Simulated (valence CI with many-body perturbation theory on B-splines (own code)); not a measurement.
**Run record, Fr71+**

Calculated by relativistic CI+MBPT: six valence electrons over a frozen Dirac-Fock core [Ne], radial functions for each j: 9 s, 9 p, 8 d, 6 f, 3 g, 1 h, with the one-electron correlation potential Σ1 (screened to all orders), the two-electron term Σ2, the three-electron term Σ3, Breit, model QED; selected single and double excitations, second order for the rest, scaled by the run's own slope (own B-spline code, finite nucleus).

Command, and the settings that its task file holds:

```sh
python run_cv.py task.json out
```

```
atom Fr  Z=87  mass_number=223  rms_radius_fm=5.6951
core [Ne]
valence 3s2 3p4
avg = 1
basis = M
breit = 1
cap = 60000
capref = 1200
cscale = 1
de = 0.0
dress = 0
eps = 2e-08
extrap = 1
h = 0.27
hh = 1
l2 = 3
lcore = 6
maxit = 60
n2 = 5
natural = 1
nlev = 35
nno = [5, 5, 5, 4, 2, 1]
nroot = 26
nsp = [4, 4, 3, 2, 1, 0]
pt2 = 1
qed = 1
rpa = 1
s1 = 1
s2 = 1
s3 = 1
screen = 1
tol = 2e-05
whole = 1
```

Q: Roughly how long does this run take on one core of Intel(R) Xeon(R) Processor @ 2.30GHz, and how much memory?

A: 6.7 min on 1 thread of Intel(R) Xeon(R) Processor @ 2.30GHz, with other jobs on the host, peak memory 1.8 GiB.

Log. The first blocks belong to the next ion, which gives the ionisation energy. Fields: 2J, parity (1 odd), roots, reference size, generating configurations, candidates as configurations/state functions, variational space P, stored matrix elements, Davidson steps; e2 is the range of second-order energies in hartree. The first line gives the box (bohr), its intervals, the orbitals and the steps of their self-consistent field. Window is the range of levels sought, series limit the energy at which the first omitted orbital would enter, core excitation an estimate of the first excitation out of the core, left out the lowest levels not solved, and shifts from estimates the range by which levels moved from their first estimate, all in cm⁻¹.

```
rmax 1.6 intervals 54 orbitals 63 references ['3s2 3p4', '3s2 3p3 3d', '3s 3p5', '3s2 3p2 3d2', '3s 3p4 3d'] scf 4 t 0.7
2J=3 par=1 roots 2 ref 33 generators 3 cand 9849/78239 P 1631/5993 nnz 5e+06 it 5
2J=3 par=1 roots 2 ref 33 generators 11 cand 22341/216135 P 4092/18503 nnz 3.8e+07 it 5
   second order: generators 18 cand 25033/258269 e2 -0.00016 -0.00009
reference levels 606, estimated 148, window 9938731 1/cm; series limit 54277552, core excitation 92632280
2J=4 par=0 roots 7 ref 47 generators 11 cand 33707/596385 P 2239/11995 nnz 9.5e+06 it 5
2J=4 par=0 roots 7 ref 47 generators 24 cand 44483/968845 P 7549/59999 nnz 1.7e+08 it 6
   second order: generators 38 cand 63667/1735239 e2 -0.00658 -0.00104
2J=0 par=0 roots 4 ref 18 generators 10 cand 29530/146052 P 4938/11994 nnz 6.8e+06 it 5
2J=0 par=0 roots 4 ref 18 generators 22 cand 38167/230310 P 13210/43770 nnz 7.8e+07 it 6
   second order: generators 33 cand 50508/377299 e2 -0.00032 -0.00004
2J=4 par=1 roots 10 ref 102 generators 15 cand 42520/817646 P 1775/11992 nnz 1.3e+07 it 6
2J=4 par=1 roots 10 ref 102 generators 23 cand 45484/959921 P 5924/55092 nnz 1.7e+08 it 7
   second order: generators 33 cand 55046/1477341 e2 -0.01055 -0.00343
2J=2 par=1 roots 9 ref 81 generators 16 cand 42206/581811 P 2208/11994 nnz 1.1e+07 it 9
2J=2 par=1 roots 9 ref 81 generators 24 cand 45060/666824 P 7873/58324 nnz 1.8e+08 it 8
   second order: generators 37 cand 54707/1020410 e2 -0.00559 -0.00153
2J=6 par=1 roots 8 ref 95 generators 12 cand 37449/842820 P 1784/11990 nnz 1.3e+07 it 8
2J=6 par=1 roots 8 ref 95 generators 20 cand 43716/1074852 P 5675/54695 nnz 1.8e+08 it 9
   second order: generators 31 cand 55249/1697351 e2 -0.00991 -0.00359
2J=0 par=1 roots 4 ref 31 generators 10 cand 31695/177042 P 4014/11994 nnz 9e+06 it 5
2J=0 par=1 roots 4 ref 31 generators 17 cand 37085/206469 P 12813/48925 nnz 1.1e+08 it 6
   second order: generators 30 cand 39519/270747 e2 -0.00024 -0.00005
2J=8 par=1 roots 5 ref 68 generators 9 cand 32226/757493 P 1846/11999 nnz 1.3e+07 it 5
2J=8 par=1 roots 5 ref 68 generators 17 cand 43692/1043032 P 5761/55005 nnz 1.8e+08 it 6
   second order: generators 24 cand 46649/1317874 e2 -0.00625 -0.00279
2J=2 par=0 roots 4 ref 32 generators 8 cand 31161/409052 P 2145/11989 nnz 1.1e+07 it 5
2J=2 par=0 roots 4 ref 32 generators 17 cand 40999/579250 P 7799/59982 nnz 2.1e+08 it 7
   second order: generators 25 cand 38438/606650 e2 -0.00221 -0.00058
2J=6 par=0 roots 3 ref 35 generators 6 cand 27509/538035 P 1590/11985 nnz 1.3e+07 it 5
2J=6 par=0 roots 3 ref 35 generators 13 cand 40475/922888 P 5221/54708 nnz 2.1e+08 it 6
   second order: generators 18 cand 40411/996159 e2 -0.00418 -0.00243
2J=8 par=0 roots 3 ref 26 generators 6 cand 26888/525517 P 2143/11956 nnz 1e+07 it 5
2J=8 par=0 roots 3 ref 26 generators 16 cand 39328/1018236 P 6578/59992 nnz 2.3e+08 it 6
   second order: generators 24 cand 52899/1686290 e2 -0.00315 -0.00111
2J=10 par=1 roots 2 ref 38 generators 6 cand 28776/640061 P 1527/11998 nnz 1.5e+07 it 5
2J=10 par=1 roots 2 ref 38 generators 10 cand 33898/823032 P 4344/50415 nnz 1.9e+08 it 6
   second order: generators 17 cand 38384/872642 e2 -0.00586 -0.00249
left out: unestimated 14362347, estimated 10754670, shifts from estimates -148 to 100
operators 0.7
```

The Davidson iterations converged.

The last digits are not significant, and no measured levels were compared; by estimate large intervals hold to a few tenths of a per cent, small ones and those within an open d or f shell to about a per cent. Among the levels kept, up to 1200 cm⁻¹ of a level comes from second order outside the variational space, and about a tenth of that is noise between levels of different J, which matters for small intervals.

| Item | Value |
| --- | --- |
| Valence energy | -2158.522 hartree |
| Ionisation energy | 8806.2 eV (NIST: 8800 ± 60 eV (theoretical)) |
| Reference configurations for the orbitals | 3s2 3p4, 3s2 3p3 3d, 3s 3p5, 3s2 3p2 3d2, 3s 3p4 3d |
| Radial orbitals | 63 |
| Box radius | 1.592 bohr |
| Largest variational space | 59999 |
| Lowest levels | (3s^2 3p1/2^2 3p3/2^2) J=2 0.00, (3s^2 3p1/2^2 3p3/2^2) J=0 24.50, (3s^2 3p1/2^2 3p3/2 3d3/2) J=2 289.88, (3s^2 3p1/2^2 3p3/2 3d3/2) J=1 300.98, (3s^2 3p1/2^2 3p3/2 3d3/2) J=3 301.06, (3s^2 3p1/2^2 3p3/2 3d3/2) J=0 301.17, (3s^2 3p1/2^2 3p3/2 3d5/2) J=4 464.48, (3s^2 3p1/2^2 3p3/2 3d5/2) J=2 474.70, (3s^2 3p1/2^2 3p3/2 3d5/2) J=3 496.45, (3s^2 3p1/2^2 3p3/2 3d5/2) J=1 511.00, (3s^2 3p1/2^2 3d3/2^2) J=2 592.41, (3s^2 3p1/2^2 3d3/2^2) J=0 623.64, (3s^2 3p1/2 3p3/2^3) J=1 770.04, (3s^2 3p1/2^2 3d3/2 3d5/2) J=3 773.57 eV |

Levels are named by their leading jj configuration (3d3/2^4 stands for four electrons in 3d with j = 3/2), which in mixed levels can hold well under half, so a name can repeat and another be missing.
